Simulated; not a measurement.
The numbers below are computed, except where a source is named.
Cu V, 25 electrons, occupied as [Ne] 3s1.75 3p6 3d7 4d0.25 (fractional occupations, a model configuration).

Code: a radial shooting solver on a logarithmic mesh with Libxc functionals. Model: scalar-relativistic Kohn-Sham, RPBE, spin-polarised, spherical densities, finite nucleus; open shells are filled with parallel spins first; Fermi nuclear charge, rms radius 3.8823 fm.

Energy parts (hartree):
part                       energy
total                 -1649.01791
kinetic                1673.75217
electron-nucleus      -3903.39231
Hartree                 646.17474
exchange-correlation    -65.55251

Orbitals (lengths in bohr, moments of r in powers of bohr; r(max) is where P^2 peaks; r(90%) holds 90 % of the orbital's charge):
orbital  occ.  eigenvalue (hartree)     <r^2>   r(max)  r(90%)
1s up       1             -328.0975  0.003655  0.03411  0.0931
1s down     1             -328.0917  0.003655  0.03411  0.0931
2s up       1             -41.90143   0.06530   0.1966   0.364
2s down     1             -41.81746   0.06512   0.1965   0.364
2p up       3             -36.53231   0.05234   0.1583   0.338
2p down     3             -36.46841   0.05216   0.1582   0.337
3s up       1              -6.96252    0.5573   0.6087    1.04
3s down  0.75              -6.79552    0.5617   0.6097    1.04
3p up       3              -5.36993    0.6090   0.6121    1.10
3p down     3              -5.20576    0.6167   0.6137    1.11
3d up       5              -2.79710    0.7701   0.5729    1.30
3d down     2              -2.63722    0.8061   0.5781    1.34
4d up    0.25              -0.96420     8.680    2.461    4.08

The highest occupied level is 4d up at -26.237 eV. The electron density at the nucleus is 2.239e+04 e/bohr^3 (large components only). Summed over all electrons, <r^2> = 12.74 bohr^2, which gives a Langevin (diamagnetic) susceptibility term of -10.1 x 10^-6 cm^3/mol. The density falls to 0.001 e/bohr^3 at r = 2.93 bohr. The spin density at the nucleus is 36.16 e/bohr^3 (1s 0.21, 2s -2.70, 3s 38.65).

Time and hardware: the calculation behind this needed 0.16 s (wall time) on one thread (processor not recorded).
